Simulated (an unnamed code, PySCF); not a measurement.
C₂H₃F₃Si (SMILES C=C[Si](F)(F)F), singlet, at a GFN2-xTB geometry, with bond 9-2 at 1.8 times its length. Base run: CASSCF(2,3)/6-31G in PySCF.

Here is a job for PySCF.
```python
from pyscf import gto, scf, mcscf
import numpy

mol = gto.M(
    atom='''
C    -2.429649    0.312655   -0.425274
C    -1.189731    0.629290   -0.776991
Si    0.345164   -0.029200    0.042144
F     1.301381   -0.846369   -0.926809
F     1.289575    1.093060    0.649812
F     0.059775   -1.015259    1.251650
H    -2.635942   -0.368238    0.384032
H    -3.288406    0.722078   -0.932822
H    -0.935045    1.873267   -2.257543
''',
    basis='6-31g',
    charge=0,
    spin=0,
    verbose=3,
)

mf = scf.RHF(mol)
mf.kernel()
mc = mcscf.CASSCF(mf, 3, 2)
mc.fix_spin_(ss=0.0)
mc.kernel()
occ = numpy.linalg.eigvalsh(mc.fcisolver.make_rdm1(mc.ci, mc.ncas, mc.nelecas))[::-1]
ss = mc.fcisolver.spin_square(mc.ci, mc.ncas, mc.nelecas)[0]
print('natural occupations', occ.round(4), ' <S^2>', round(ss, 4))
```

Programs used: unnamed code, PySCF; a row that names a program was run with it.

Each row names what was changed in the base input (with any setting that the change needs).

```json
[
 {"change": "base", "ΔE vs base (kcal/mol)": "0.000", "natural occupations": "1.81 0.19 0.00", "<S^2> of the state": "0.00"},
 {"change": "state_average = 2 states", "ΔE vs base (kcal/mol)": "…", "natural occupations": "-", "<S^2> of the state": "-"},
 {"change": "active space = 6 electrons, 5 orbitals", "ΔE vs base (kcal/mol)": "-22.41", "natural occupations": "2.00 1.90 1.80 0.20 0.10", "<S^2> of the state": "0.00"},
 {"change": "orbitals = fixed (CASCI)", "ΔE vs base (kcal/mol)": "14.93", "natural occupations": "1.87 0.13 0.00", "<S^2> of the state": "0.00"},
 {"change": "active space = 4 electrons, 3 orbitals", "ΔE vs base (kcal/mol)": "-0.027", "natural occupations": "2.00 1.81 0.19", "<S^2> of the state": "0.00"},
 {"change": "code = unnamed; correction = SC-NEVPT2, all electrons", "ΔE vs base (kcal/mol)": "…", "natural occupations": "-", "<S^2> of the state": "-"},
 {"change": "active space = 6 electrons, 4 orbitals", "ΔE vs base (kcal/mol)": "-0.065", "natural occupations": "2.00 2.00 1.81 0.19", "<S^2> of the state": "0.00"},
 {"change": "solver = newton", "ΔE vs base (kcal/mol)": "-0.237", "natural occupations": "1.81 0.19 0.00", "<S^2> of the state": "0.00"},
 {"change": "start = MP2 natural orbitals", "ΔE vs base (kcal/mol)": "0.113", "natural occupations": "1.81 0.19 0.00", "<S^2> of the state": "0.00"},
 {"change": "active space = 4 electrons, 6 orbitals", "ΔE vs base (kcal/mol)": "…", "natural occupations": "…", "<S^2> of the state": "0.00"},
 {"change": "correction = SC-NEVPT2", "ΔE vs base (kcal/mol)": "-368.3", "natural occupations": "1.81 0.19 0.00", "<S^2> of the state": "0.00"}
]
```

Q: What belongs in the gaps?

A: 
- state_average = 2 states, ΔE vs base (kcal/mol): 7.35
- code = unnamed; correction = SC-NEVPT2, all electrons, ΔE vs base (kcal/mol): -366.5
- active space = 4 electrons, 6 orbitals, ΔE vs base (kcal/mol): -25.07
- active space = 4 electrons, 6 orbitals, natural occupations: 1.90 1.81 0.19 0.09 0.00 0.00

Active orbitals are taken around the Fermi level unless the row says otherwise; CASSCF can end in different local minima, and two programs can end on different orbitals. State-averaged rows give the lowest state.
